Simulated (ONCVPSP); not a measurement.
Pseudopotential generation for Th: ONCV, PBE, scalar-relativistic.

The input file (ONCVPSP 4.0.1):

```
# ATOM AND REFERENCE CONFIGURATION
# atsym  z   nc   nv     iexc    psfile
  Th 90.00   13    4        4      upf
#
#   n    l    f
    1    0    2.00
    2    0    2.00
    2    1    6.00
    3    0    2.00
    3    1    6.00
    3    2   10.00
    4    0    2.00
    4    1    6.00
    4    2   10.00
    4    3   14.00
    5    0    2.00
    5    1    6.00
    5    2   10.00
    6    0    2.00
    6    1    6.00
    6    2    2.00
    7    0    1.00
#
# PSEUDOPOTENTIAL AND OPTIMIZATION
# lmax
    3
#
#   l,   rc,      ep,       ncon, nbas, qcut
    0    2.90    0.00    4    8    3.60
    1    2.30    0.00    4    7    4.90
    2    2.95    0.00    4    9    2.70
    3    2.60    0.20    4    7    4.60
#
# LOCAL POTENTIAL
# lloc, lpopt,  rc(5),   dvloc0
    4    5    2.15    2.00
#
# VANDERBILT-KLEINMAN-BYLANDER PROJECTORs
# l, nproj, debl
    0    2    3.70
    1    3    1.40
    2    1    0.60
    3    2    0.80
#
# MODEL CORE CHARGE
# icmod, fcfact, rcfact
    0    0.00    0.00
#
# LOG DERIVATIVE ANALYSIS
# epsh1, epsh2, depsh
   -3.00    5.00    0.02
#
# OUTPUT GRID
# rlmax, drl
    6.00    0.01
#
# TEST CONFIGURATIONS
# ncnf
    4
# nvcnf
#   n    l    f
    4
    6    0    2.00
    6    1    6.00
    6    2    2.00
    7    0    2.00
#
    4
    6    0    2.00
    6    1    6.00
    6    2    2.00
    7    0    0.00
#
    4
    6    0    2.00
    6    1    6.00
    6    2    1.00
    7    0    0.00
#
    5
    6    0    2.00
    6    1    6.00
    6    2    2.00
    7    0    0.00
    7    1    1.00
#
```

Command:

```bash
oncvpsp.x < Th.dat > Th.out
```

The program printed (shortened: citation, most of the input echo, consistency checks and plot data are left out):

```
ONCVPSP  (Optimized Norm-Conservinng Vanderbilt PSeudopotential)
scalar-relativistic version 4.0.1

#   n    l    f        energy (Ha)
    1    0    2.00    -4.0449957E+03
    2    0    2.00    -7.5024991E+02
    2    1    6.00    -6.2753409E+02
    3    0    2.00    -1.8820326E+02
    3    1    6.00    -1.5395871E+02
    3    2   10.00    -1.2333539E+02
    4    0    2.00    -4.7487580E+01
    4    1    6.00    -3.6297121E+01
    4    2   10.00    -2.4721054E+01
    4    3   14.00    -1.2327716E+01
    5    0    2.00    -1.0631974E+01
    5    1    6.00    -7.2251676E+00
    5    2   10.00    -3.5620157E+00
    6    0    2.00    -1.9073396E+00
    6    1    6.00    -1.0778846E+00
    6    2    2.00    -3.1794368E-01
    7    0    1.00    -3.4753966E-01

Reference configufation results
  iterations    21
  all-electron total energy (Ha)   -2.64473593D+04

Begin loop to  construct optimized pseudo wave functions
and semi-local pseudopoentials for all angular momenta

Calculating optimized projector #   1

 for l=   0

    Fraction of norm inside rc  0.989314
    Optimizing pswf for qcut=   3.61 a_B^-1,  ecut=   6.51 Ha
    Residual kinetic energy error=  1.69D-05 Ha

    Energy error per electron        Cutoff
         Ha          eV             Ha
         0.01000     0.27211        2.09
         0.00100     0.02721        2.83
         0.00010     0.00272        5.05
         0.00001     0.00027        9.65

Calculating optimized projector #   2

 for l=   0

    Fraction of norm inside rc  0.218670
    Optimizing pswf for qcut=   3.61 a_B^-1,  ecut=   6.51 Ha
    Residual kinetic energy error=  1.44D-04 Ha

    Energy error per electron        Cutoff
         Ha          eV             Ha
         0.01000     0.27211        2.00
         0.00100     0.02721        4.65
         0.00010     0.00272        7.61
         0.00001     0.00027       25.27

   Wellstate for l =  1  n =  8
     eigenvalue =   0.3221
     asymptotic potential =   0.8221
     half-point radius =  7.0316

   Wellstate for l =  1  n =  8
     eigenvalue =   1.7221
     asymptotic potential =   2.2221
     half-point radius =  3.7424

Calculating optimized projector #   1

 for l=   1

    Fraction of norm inside rc  0.783950
    Optimizing pswf for qcut=   4.91 a_B^-1,  ecut=  12.04 Ha
    Residual kinetic energy error=  9.34D-05 Ha

    Energy error per electron        Cutoff
         Ha          eV             Ha
         0.01000     0.27211        6.71
         0.00100     0.02721        9.73
         0.00010     0.00272       12.15
         0.00001     0.00027       26.37

Calculating optimized projector #   2

 for l=   1

    Fraction of norm inside rc  0.061262
    Optimizing pswf for qcut=   4.91 a_B^-1,  ecut=  12.04 Ha
    Residual kinetic energy error=  9.67D-05 Ha

    Energy error per electron        Cutoff
         Ha          eV             Ha
         0.01000     0.27211        3.90
         0.00100     0.02721        9.39
         0.00010     0.00272       12.04
         0.00001     0.00027       25.18

Calculating optimized projector #   3

 for l=   1

    Fraction of norm inside rc  0.137435
    Optimizing pswf for qcut=   4.91 a_B^-1,  ecut=  12.04 Ha
    Residual kinetic energy error=  8.28D-04 Ha

    Energy error per electron        Cutoff
         Ha          eV             Ha
         0.01000     0.27211        8.65
         0.00100     0.02721       11.79
         0.00010     0.00272       20.08
         0.00001     0.00027       32.65

Calculating optimized projector #   1

 for l=   2

    Fraction of norm inside rc  0.576141
    Optimizing pswf for qcut=   2.71 a_B^-1,  ecut=   3.66 Ha
    Residual kinetic energy error=  3.41D-03 Ha

    Energy error per electron        Cutoff
         Ha          eV             Ha
         0.01000     0.27211        3.15
         0.00100     0.02721        4.49
         0.00010     0.00272       23.39
         0.00001     0.00027       34.73

WARNING wellstate: localized bound state found for n= 5 l= 3
WARNING this state with energy -0.35957241
WARNING will be used for the first projector

   Wellstate for l =  3  n =  6
     eigenvalue =   0.4404
     asymptotic potential =   0.9404
     half-point radius =  4.1192

Calculating optimized projector #   1

 for l=   3

    Fraction of norm inside rc  0.906533
    Optimizing pswf for qcut=   4.60 a_B^-1,  ecut=  10.56 Ha
    Residual kinetic energy error=  2.52D-02 Ha

    Energy error per electron        Cutoff
         Ha          eV             Ha
         0.01000     0.27211       15.88
         0.00100     0.02721       28.87
         0.00010     0.00272       36.93
         0.00001     0.00027       53.88

Calculating optimized projector #   2

 for l=   3

    Fraction of norm inside rc  0.207641
    Optimizing pswf for qcut=   4.60 a_B^-1,  ecut=  10.56 Ha
    Residual kinetic energy error=  4.40D-02 Ha

    Energy error per electron        Cutoff
         Ha          eV             Ha
         0.01000     0.27211       13.19
         0.00100     0.02721       31.91
         0.00010     0.00272       37.81
         0.00001     0.00027       42.12

Construct Vanderbilt / Kleinmman-Bylander projectors

B matrix Hermiticity error, ll=   0
   1   2    1.6129E-04

  Orthonormal projector coefficients  1.6878E+00 -1.0451E+00

B matrix Hermiticity error, ll=   1
   1   2   -1.0935E-04
   1   3   -3.0242E-04
   2   3   -6.9723E-05

  Orthonormal projector coefficients  4.4403E+00  6.5414E-01 -7.5326E-02

B matrix Hermiticity error, ll=   3
   1   2    1.0878E-04

  Orthonormal projector coefficients -4.3842E+00 -2.3983E+00

Pseudoatom total energy  -35.782184

Diagnostic tests using Vanderbilt-Kleinman-Bylander pseudopotentials
  1 or more projectors used as specified by nproj input data

   l    rcore       rmatch      e in        delta e   norm test  slope test

   0   2.9032408   2.9913895  -1.9073396  -0.0000005   1.0004487   1.0004358
   0   2.9032408   2.9913895  -0.3475397  -0.0000003   0.9999557   0.9999592

   1   2.3129156   2.3831408  -1.0778846  -0.0000028   1.0000971   1.0001053
   1   2.3129156   2.3831408   0.3221154   0.0000048   1.0002530   1.0002530
   1   2.3129156   2.3831408   1.7221154   0.0000412   1.0002627   1.0002627

   2   2.9558133   3.0455582  -0.3179437  -0.0000002   1.0000003   1.0000042

   3   2.6068702   2.6860204  -0.3595724  -0.0000003   1.0001347   1.0001383
   3   2.6068702   2.6860204   0.4404276   0.0000095   1.0001518   1.0001518

 Testing for bound ghosts
   n   l    E NL Schr. Eq   E Basis Diag.   E Cutoff

   1   0       -1.907340       -1.907340     31.58
   2   0       -0.347540       -0.346000     31.58

   2   1       -1.077887       -1.077879     56.69

   3   2       -0.317944       -0.317597     39.40

   4   3       -0.359573       -0.359496     43.72

 Testing for highly-localized positive-energy ghosts
       l    <radius>/rc     E Basis Diag.   E Cutoff

Test configuration 0

   n   l     f        eae           eps        diff
   1   0  2.0000-4044.99569928
   2   0  2.0000 -750.24990932
   2   1  6.0000 -627.53409367
   3   0  2.0000 -188.20326406
   3   1  6.0000 -153.95871245
   3   2 10.0000 -123.33538833
   4   0  2.0000  -47.48758029
   4   1  6.0000  -36.29712088
   4   2 10.0000  -24.72105351
   4   3 14.0000  -12.32771647
   5   0  2.0000  -10.63197385
   5   1  6.0000   -7.22516764
   5   2 10.0000   -3.56201572
   6   0  2.0000   -1.90733958   -1.90734004   -4.65D-07
   6   1  6.0000   -1.07788458   -1.07788736   -2.78D-06
   6   2  2.0000   -0.31794368   -0.31794385   -1.71D-07
   7   0  1.0000   -0.34753966   -0.34753996   -3.05D-07

    Total energies and differences
      AE_ref= -2.64473593D+04  AE_tst= -2.64473593D+04  dif=  0.00D+00
      PS_ref= -3.57821845D+01  PS_tst= -3.57821845D+01  dif= -1.14D-13
      PSP excitation error=  1.14D-13

Test configuration 1

   n   l     f        eae           eps        diff
   1   0  2.0000-4044.77262417
   2   0  2.0000 -750.02767803
   2   1  6.0000 -627.31186251
   3   0  2.0000 -187.98095649
   3   1  6.0000 -153.73640366
   3   2 10.0000 -123.11313546
   4   0  2.0000  -47.26523905
   4   1  6.0000  -36.07479556
   4   2 10.0000  -24.49875477
   4   3 14.0000  -12.10541337
   5   0  2.0000  -10.40984848
   5   1  6.0000   -7.00316370
   5   2 10.0000   -3.34035729
   6   0  2.0000   -1.68632397   -1.68457878    1.75D-03
   6   1  6.0000   -0.85732192   -0.85727903    4.29D-05
   6   2  2.0000   -0.11335384   -0.11361755   -2.64D-04
   7   0  2.0000   -0.16218863   -0.16208904    9.96D-05

    Total energies and differences
      AE_ref= -2.64473593D+04  AE_tst= -2.64476124D+04  dif= -2.53D-01
      PS_ref= -3.57821845D+01  PS_tst= -3.60352793D+01  dif= -2.53D-01
      PSP excitation error=  2.33D-05

Test configuration 2

   n   l     f        eae           eps        diff
   1   0  2.0000-4045.25366656
   2   0  2.0000 -750.50681002
   2   1  6.0000 -627.79098846
   3   0  2.0000 -188.46018540
   3   1  6.0000 -154.21563114
   3   2 10.0000 -123.59225169
   4   0  2.0000  -47.74443584
   4   1  6.0000  -36.55393882
   4   2 10.0000  -24.97782733
   4   3 14.0000  -12.58449055
   5   0  2.0000  -10.88823896
   5   1  6.0000   -7.48116931
   5   2 10.0000   -3.81739621
   6   0  2.0000   -2.16075220   -2.16353227   -2.78D-03
   6   1  6.0000   -1.32890912   -1.32923857   -3.29D-04
   6   2  2.0000   -0.54738797   -0.54709558    2.92D-04

    Total energies and differences
      AE_ref= -2.64473593D+04  AE_tst= -2.64469116D+04  dif=  4.48D-01
      PS_ref= -3.57821845D+01  PS_tst= -3.53341737D+01  dif=  4.48D-01
      PSP excitation error= -2.90D-04

Test configuration 3

   n   l     f        eae           eps        diff
   1   0  2.0000-4045.61028006
   2   0  2.0000 -750.86517096
   2   1  6.0000 -628.14930895
   3   0  2.0000 -188.81771524
   3   1  6.0000 -154.57312420
   3   2 10.0000 -123.94999078
   4   0  2.0000  -48.10096876
   4   1  6.0000  -36.91035753
   4   2 10.0000  -25.33421126
   4   3 14.0000  -12.94081823
   5   0  2.0000  -11.24251011
   5   1  6.0000   -7.83476272
   5   2 10.0000   -4.17006466
   6   0  2.0000   -2.50558719   -2.50606717   -4.80D-04
   6   1  6.0000   -1.66203459   -1.66149412    5.40D-04
   6   2  1.0000   -0.84059150   -0.83992842    6.63D-04

    Total energies and differences
      AE_ref= -2.64473593D+04  AE_tst= -2.64462200D+04  dif=  1.14D+00
      PS_ref= -3.57821845D+01  PS_tst= -3.46430122D+01  dif=  1.14D+00
      PSP excitation error=  1.11D-04

Test configuration 4

   n   l     f        eae           eps        diff
   1   0  2.0000-4045.04351034
   2   0  2.0000 -750.29745201
   2   1  6.0000 -627.58159184
   3   0  2.0000 -188.25098990
   3   1  6.0000 -154.00643291
   3   2 10.0000 -123.38308698
   4   0  2.0000  -47.53536117
   4   1  6.0000  -36.34488577
   4   2 10.0000  -24.76880268
   4   3 14.0000  -12.37547352
   5   0  2.0000  -10.67959243
   5   1  6.0000   -7.27264573
   5   2 10.0000   -3.60921400
   6   0  2.0000   -1.95417336   -1.95607851   -1.91D-03
   6   1  6.0000   -1.12320880   -1.12345113   -2.42D-04
   6   2  2.0000   -0.35296013   -0.35275907    2.01D-04
   7   1  1.0000   -0.22535128   -0.22540240   -5.11D-05

    Total energies and differences
      AE_ref= -2.64473593D+04  AE_tst= -2.64472118D+04  dif=  1.48D-01
      PS_ref= -3.57821845D+01  PS_tst= -3.56345820D+01  dif=  1.48D-01
      PSP excitation error= -9.95D-05
```

The run took about 4.2 s on one core of a shared server CPU.
